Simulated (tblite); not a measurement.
C₅H₈N₂O.
Numbering: `[CH2:1]=[CH:2]/[N:3]=[CH:4]/[CH2:5][C:6]([NH2:7])=[O:8]` (hydrogens: H9, H10 on C1; H11 on C2; H12 on C4; H13, H14 on C5; H15, H16 on N7)

Structure optimised with GFN2-xTB, isolated species.

Give the optimised bond lengths and angles.

```
          bond  length (pm)   order
         C1=C2        132.8  double
         C2–N3        137.9  single
         N3=C4        126.9  double
         C4–C5        148.5  single
         C5–C6        154.1  single
         C6–N7        134.4  single
         C6=O8        120.8  double
         C1–H9        107.5  single
        C1–H10        107.6  single
        C2–H11        109.2  single
        C4–H12        109.8  single
C5–H13, C5–H14        109.1  single
        N7–H15        101.5  single
        N7–H16        100.7  single
```

Bonds in one row agree within 1 pm and their mean is given. Orders are formal, as drawn. A selection of angles:
```
     angle  degrees
  C2–C1–H9    121.6
 C2–C1–H10    120.9
 H9–C1–H10    117.5
  C1–C2–N3    120.7
 C1–C2–H11    121.5
 N3–C2–H11    117.8
  C2–N3–C4    120.7
  N3–C4–C5    121.1
 N3–C4–H12    121.9
 C5–C4–H12    117.0
  C4–C5–C6    112.4
 C4–C5–H13    109.6
 C4–C5–H14    111.3
 C6–C5–H13    105.7
 C6–C5–H14    108.5
H13–C5–H14    109.1
  C5–C6–N7    112.8
  C5–C6–O8    122.1
  N7–C6–O8    125.1
 C6–N7–H15    117.6
 C6–N7–H16    118.6
H15–N7–H16    119.8
```

Dihedral angles: C1–C2–N3–C4 -179° (antiperiplanar); C2–N3–C4–C5 179° (antiperiplanar); N3–C4–C5–C6 -57° (synclinal); C4–C5–C6–N7 53° (synclinal). The mirror-image conformer, all signs reversed, is as good.

The C–N distances run from 1.269 Å (N3=C4, drawn double) to 1.379 Å (C2–N3, drawn single), a spread of 0.110 Å. N7 (amide nitrogen) is almost planar (angles 119.8°, 118.6° and 117.6°, sum 356.1°, 0.13 Å off the plane of its three neighbours). The C–C distances run from 1.328 Å (C1=C2, drawn double) to 1.541 Å (C5–C6, drawn single), a spread of 0.213 Å. H15 on N7 lies 1.96 Å from N3, 5 bonds away (angle at H 132°; Bondi radii sum to 2.75 Å). Of the pairs four or more bonds apart, those above aside, C4···H15 is among the closest relative to their van der Waals radii: 2.48 Å, 85 % of the sum of Bondi's values.

Point group: C1 (no symmetry element, even within 0.4 Å). Its GFN2-xTB frequencies are all real (lowest 59 cm⁻¹). The numbers are those of one conformer (C1–C2–N3–C4 -179°, N3–C4–C5–C6 -57°, C4–C5–C6–N7 53°, C5–C6–N7–H -16° and -174°). 3 starts were optimised and ended at 0.00, 0.00 and 0.52 kcal/mol (GFN2-xTB); the lowest of these is shown.

All values are computed, not measured.

Wall-clock times with 16 atoms in the input: GFN2-xTB harmonic vibrations run, 0.58 s; GFN2-xTB geometry optimisation, 1.5 s. They ran on one thread of AMD EPYC 7R43. Each time covers all that its run computed. The hosts were shared with other jobs, which can slow a run.
